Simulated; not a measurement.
Relaxation path of H6O3Si2 (intended: SMILES O[Si](O)(O)[SiH3]) (torsions set: H6-O1-Si2-Si5 = 0 deg, Si5-Si2-O3-H7 = 120 deg, Si5-Si2-O4-H8 = 60 deg). Calculation: PBE0/def2-TZVP, restricted.

SMILES: O[Si](O)([SiH3])O
```xyz
11

O     -0.2707    -1.5552     1.2755
Si    -0.2660    -0.6205    -0.1640
O      0.7969    -1.3400    -1.3043
O     -1.8546    -0.5638    -0.8133
Si     0.4288     1.4529     0.3002
H      0.0432    -0.9337     1.9798
H      1.1557    -2.1406    -0.8449
H     -1.7732    -0.0128    -1.6321
H     -0.4808     2.0630     1.2811
H      1.7890     1.3986     0.8559
H      0.4316     2.2522    -0.9339
```
Charge 0, spin multiplicity 1.

Energy above the end point at the optimiser's evaluations (trial steps that it rejected included):

(evaluation, kcal/mol): (1, 14.00); (2, 6.71); (3, 3.38); (4, 2.14); (5, 1.92); (6, 1.83); (7, 1.67); (8, 1.27); (9, 0.72); (10, 0.53); (11, 0.27); (12, 0.19); (13, 0.14); (14, 0.05); (15, 0.00); (16, 0.00); (17, 0.00)

Distances along the way (Å):

```tsv
evaluation	Si2–Si5	Si2–O4	Si2–O3
1	2.24	1.72	1.72
4	2.35	1.64	1.65
7	2.34	1.64	1.64
10	2.34	1.64	1.64
13	2.35	1.64	1.64
17	2.34	1.64	1.64
```

Outcome: the intended bonds are there; minimum (C1).
